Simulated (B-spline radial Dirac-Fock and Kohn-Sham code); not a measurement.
Calculated with an atomic code on a B-spline grid, using ΔSCF Dirac-Fock with Breit, self-energy and vacuum polarisation, finite nucleus, configuration average. Free neutral atoms.

**Question.** Order these X-ray lines by photon energy, lowest first.
A. Rb Kβ2'
B. Tl Lγ5
C. Es Lβ2
D. Cm Lβ6
E. Zr Kβ2''
F. Nb Kα2

**Answer.** B (13844.5 eV), A (15185.4 eV), F (16519.5 eV), D (17278.1 eV), E (17966.9 eV), C (19412.8 eV).
